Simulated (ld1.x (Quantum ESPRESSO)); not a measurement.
Ni: TM pseudisation with PBE, scalar-relativistic reference atom.

```
Element                 : nickel
Generator               : ld1.x (Quantum ESPRESSO) 7.5
Type                    : norm-conserving Troullier–Martins (Kleinman–Bylander form)
Functional              : PBE
Relativity              : scalar-relativistic
Frozen core             : [Ne]
Valence charge          : 18
Reference configuration : 3s2 3p6 3d8 4s2 4p0
Partial waves           : 3p (bound): rc 0.95 bohr; 3d (bound): rc 1.40 bohr; 3s (bound): rc 0.80 bohr
Local potential         : the s channel
Core correction         : Bessel-smoothed model core, default radius (core density twice the valence density)
```

Occupied shells without a wave of their own: 4s. They enter only through the test configuration that unscreens the potential, and ld1.x also counts them in the model core charge.

All-electron outer shells of the reference configuration (PBE, scalar-relativistic, ld1.x):

```csv
shell,level (eV),outermost node (bohr),outermost maximum (bohr)
2s,-981.83,0.07,0.21
2p,-844.68,–,0.16
3s,-111.06,0.30,0.64
3p,-71.39,0.27,0.65
3d,-8.87,–,0.63
4s,-5.64,0.92,2.24
4p,-1.22,1.00,3.17
```

Task: Does this generation succeed?

Result: No. ld1.x (Quantum ESPRESSO) 7.5 stopped with "run_pseudo: Errors in PS-KS equation": the pseudo-atom solver did not find the valence states with the expected number of nodes, which is the usual sign of a ghost state.

The run behind this lasted 0.3 s of wall time on one thread (processor not recorded).
